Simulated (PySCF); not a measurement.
Compound: In(NH2tBu)H3, C4H14InN.
SMILES: `[H][In]([H])([H])<-[NH2]C(C)(C)C`

The closed-shell ground state was solved at several levels (PySCF, density fitting, gas phase). Isolated species at its PBE0-D3(BJ)/def2-SVP geometry, gas phase. Atoms past krypton carry effective core potentials; spin–orbit coupling is left out.

| level | basis functions | HOMO (eV) | LUMO (eV) | gap (eV) | dipole (D) |
| --- | --- | --- | --- | --- | --- |
| CAM-B3LYP/def2-SVPD | 244 | -8.57 | 0.46 | 9.03 | 4.99 |
| PBE0/pcSseg-1 (def2-TZVP on In) | 205 | -7.20 | -0.11 | 7.09 | 4.99 |

**Question.** What might KT2/pcSseg-1 (def2-TZVP on In) (205 basis functions) give for the same quantities?

**Answer.** HOMO -6.10 eV, LUMO -1.00 eV, gap 5.10 eV, dipole 4.93 D.

**Question.** Over all these levels, which gives the widest orbital gap and which the narrowest?

**Answer.** CAM-B3LYP/def2-SVPD (range-separated hybrid) has the widest, 9.03 eV, and KT2/pcSseg-1 (def2-TZVP on In) (GGA) the narrowest, 5.10 eV. Functional and basis both differ between the two, so the spread mixes both effects.

**Question.** How far do the dipole and the HOMO energy spread over the levels?

**Answer.** The dipole runs from 4.93 to 4.99 D (mean 4.97 D) and the HOMO from -8.57 to -6.10 eV.

Wall time of the runs with 20 atoms in the input: PBE0/pcSseg-1 In:def2-TZVP NMR shielding, 47 s; KT2/pcSseg-1 In:def2-TZVP NMR shielding, 54 s; TDDFT CAM-B3LYP/def2-SVPD, 92 s. They ran on one thread of Arm Neoverse V1. This isn't a like-for-like benchmark. The hosts were shared, so the times are rough.
